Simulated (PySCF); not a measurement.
From one molecule to another.

First species: Si(CCH)4, C8H4Si.
Cartesian coordinates in Å at the PBE0-D3(BJ)/def2-SVP level; atoms count from 1:
```
atom  x, y, z in Å
Si1   -0.0013   -0.0048    0.0017
C2     0.0041   -0.0103    1.8304
C3     0.0132   -0.0140    3.0465
H4     0.0201   -0.0176    4.1223
C5     1.7208   -0.0148   -0.6121
C6     2.8666   -0.0219   -1.0196
H7     3.8804   -0.0286   -1.3794
C8    -0.8523    1.4979   -0.6010
C9    -1.4151    2.4991   -1.0008
H10   -1.9134    3.3849   -1.3534
C11   -0.8746   -1.4899   -0.6119
C12   -1.4537   -2.4783   -1.0200
H13   -1.9643   -3.3539   -1.3804
```

Second species: Cu(SMe2)Br, C2H6BrCuS (singlet state).
Geometry (PBE0-D3(BJ)/def2-SVP, Å), atoms numbered from 1 in this order:
```
atom  x, y, z in Å
Cu1   -0.2670    0.9348   -1.9134
S2    -0.1510    0.8637    0.2841
C3     1.4461    0.0913    0.6331
C4    -1.2806   -0.4861    0.7014
H5     1.5767   -0.8292    0.0484
H6     1.5248   -0.1190    1.7091
H7     2.2204    0.8160    0.3486
H8    -1.0526   -1.3864    0.1152
H9    -1.2215   -0.6983    1.7783
H10   -2.2933   -0.1400    0.4558
Br11  -0.4039    0.8677   -4.1298
```

Levels: wB97X-D/def2-SVPD for dipole moment, HOMO energy, LUMO energy, HOMO–LUMO gap, static isotropic polarisability and electronic spatial extent ⟨r²⟩ about the centre of nuclear charge; TDDFT wB97X-D/def2-SVPD for lowest singlet excitation; TDA wB97X-D/def2-SVPD for lowest triplet excitation (Tamm–Dancoff). Geometries: PBE0-D3(BJ)/def2-SVP. All species are isolated and taken at one optimised geometry, non-relativistic unless stated; the electronic structure was computed with PySCF and density fitting.

Values for the first species:

* Dipole moment: 0.00 D
* HOMO energy: -10.05 eV
* LUMO energy: 0.98 eV
* HOMO–LUMO gap: 11.03 eV
* Lowest singlet excitation: 5.79 eV
* Lowest triplet excitation (Tamm–Dancoff): 4.90 eV
* Static isotropic polarisability: 110.4 au
* Electronic spatial extent ⟨r²⟩ about the centre of nuclear charge: 1436 bohr²

(1) Estimate the same properties for the second species, and the change in each.

Results:

(1) 
| property | first | second | second less first |
| --- | --- | --- | --- |
| dipole moment | 0.00 D | 8.80 D | +8.80 D |
| HOMO energy | -10.05 eV | -8.41 eV | +1.64 eV |
| LUMO energy | 0.98 eV | 0.94 eV | -0.04 eV |
| HOMO–LUMO gap | 11.03 eV | 9.35 eV | -1.68 eV |
| lowest singlet excitation | 5.79 eV | 5.23 eV | -0.56 eV |
| lowest triplet excitation (Tamm–Dancoff) | 4.90 eV | 5.03 eV | +0.13 eV |
| static isotropic polarisability | 110.4 au | 91.5 au | -18.9 au |
| electronic spatial extent ⟨r²⟩ about the centre of nuclear charge | 1436 bohr² | 1702 bohr² | +266 bohr² |

On the first: The vertical singlet–triplet gap S1 − T1 is 0.89 eV (TDDFT singlet less Tamm–Dancoff triplet). Point group Td forbids a permanent dipole, so the rigid molecule has no electric-dipole pure rotational spectrum.

On the second: The vertical singlet–triplet gap S1 − T1 is 0.20 eV (TDDFT singlet less Tamm–Dancoff triplet). The dipole matches unit charges of opposite sign 1.83 Å apart (1 e·Å = 4.8032 D). The calculation is non-relativistic and has no spin–orbit coupling, an omission that weighs most on bromine.

Run times: of two timed runs behind this (TDDFT wB97X-D/def2-SVPD; inputs of 11 to 13 atoms), the shorter took 81 s of wall time and the longer 2 min, on one thread of Intel Xeon at 2.5 GHz or Intel Xeon at 2.7 GHz. The hosts were shared with other jobs.
